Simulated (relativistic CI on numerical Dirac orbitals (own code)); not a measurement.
Hyperfine structure of Th62+, mass number 229

Method of calculation: Dirac-Coulomb-Breit CI, orbitals from a KLI potential per configuration, a model potential for QED, unscaled Slater integrals (own radial code, finite nucleus).

CI space (outside the closed core [Ne]): 3s²3p⁶3d¹⁰, 3s²3p⁶3d⁹4s, 3s²3p⁶3d⁹4p, 3s²3p⁶3d⁹4d, 3s²3p⁵3d¹⁰4s, 3s²3p⁶3d⁹4f, 3s²3p⁵3d¹⁰4p, 3s²3p⁶3d⁸4s², 3s²3p⁵3d¹⁰4d, 3s²3p⁶3d⁸4s4p, 3s3p⁶3d¹⁰4s, 3s²3p⁶3d⁹5s, 3s²3p⁵3d¹⁰4f, 3s²3p⁶3d⁸4p², 3s²3p⁶3d⁸4s4d, 3s²3p⁶3d⁹5p. Levels of other configurations are missing.

Nuclear spin I = 5/2, μ = 0.46 μN, Q = 3.11 b (tables of Stone and Pyykkö). The electronic factors are computed for point nuclear moments, without core polarisation or the Bohr-Weisskopf and QED corrections.

```csv
Level,E (eV),A (GHz),B (GHz)
3s²3p⁶3d⁹4s ³D3,2558.37,173.8,-500
3s²3p⁶3d⁹4s ¹D2,2560.97,-145.5,-397
3s²3p⁶3d⁹4s ³D1,2728.88,-196.8,-224
3s²3p⁶3d⁹4s ³D2,2730.39,270.9,-451
3s²3p⁶3d⁹4p ³F°2,2867.24,111.2,-428
3s²3p⁶3d⁹4p ³F°4,2987.98,18.37,425
3s²3p⁶3d⁹4p ¹P°1,2991.92,4.634,-45.4
3s²3p⁶3d⁹4p ³D°3,2994.89,17.35,-528
```

Levels with J = 0, under 50 % of one LS term, or S terms without an open s electron are left out. Small factors come from cancelling terms and can be off by tens of per cent or more.

At this charge energies of transitions that change n are usually good to better than 1 %, and those within a shell (Δn = 0) to a few per cent.

Question: Give the hyperfine levels of 3s²3p⁶3d⁹4s ³D3 relative to its centre of gravity.

Answer: With K = F(F + 1) − I(I + 1) − J(J + 1), E = AK/2 + B[¾K(K + 1) − I(I + 1)J(J + 1)]/[2I(2I − 1)J(2J − 1)]: F = 1/2: -2038, F = 3/2: -1642, F = 5/2: -1033, F = 7/2: -284.5, F = 9/2: 497.6, F = 11/2: 1178 GHz.

LS names give the leading component of a level, which can be under half, so a name can repeat, a term be missing and a line seem to break the LS rules.

The run behind this needed 1.2 s of wall time on one thread (processor not recorded).
